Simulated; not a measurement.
Problem. Sg+, 105 electrons, occupied as [Rn] 5f14 6d3 7s2 (the NIST ground configuration). Calculated with a radial shooting solver on a logarithmic mesh with Libxc functionals: Dirac Kohn-Sham, PBEsol, spin-unpolarised, spherical densities, point nucleus; open shells are shared between the two j in proportion to 2j + 1. Some entries of the table are withheld. Estimate them.

orbital  occ.  eigenvalue (Ry)  <1/r> (bohr^-1)
1s1/2       2        -12193.29            165.7
2s1/2       2              (1)            43.43
2p1/2       2        -2334.598            43.13
2p3/2       4        -1747.176            26.91
3s1/2       2        -636.0979            15.37
3p1/2       2        -600.9138            15.20
3p3/2       4        -460.6190            10.88
3d3/2       4        -409.3308              (2)
3d5/2       6        -383.8530              (3)
4s1/2       2        -175.8790            6.553
4p1/2       2        -159.5249            6.416
4p3/2       4        -120.4502            4.941
4d3/2       4        -95.94691              (4)
4d5/2       6        -89.31472              (5)
4f5/2       6        -57.04381            4.297
4f7/2       8        -55.14057            4.202
5s1/2       2        -43.15841            3.000
5p1/2       2        -36.20903            2.877
5p3/2       4        -25.53469            2.305
5d3/2       4        -15.69723            2.091
5d5/2       6        -14.15368            1.987
6s1/2       2         -7.33099            1.275
6p1/2       2         -5.09761            1.150
6p3/2       4         -3.23541           0.9031
5f5/2       6         -2.96676            1.541
5f7/2       8         -2.69471            1.497
7s1/2       2         -1.05155           0.4562
6d3/2     1.2         -0.94521           0.6196
6d5/2     1.8         -0.82757           0.5747
7p1/2       0         -0.63923              (6)
7p3/2       0         -0.46623              (7)

Solution. 
(1) 2s1/2 eigenvalue (Ry): -2413.335
(2) 3d3/2 <1/r> (bohr^-1): 10.78
(3) 3d5/2 <1/r> (bohr^-1): 10.07
(4) 4d3/2 <1/r> (bohr^-1): 4.773
(5) 4d5/2 <1/r> (bohr^-1): 4.520
(6) 7p1/2 <1/r> (bohr^-1): 0.3697
(7) 7p3/2 <1/r> (bohr^-1): 0.2987

Timing: the run behind this took 0.29 s (wall time) on one thread of Intel Xeon Platinum 8488C. The host was shared, so the time is rough.
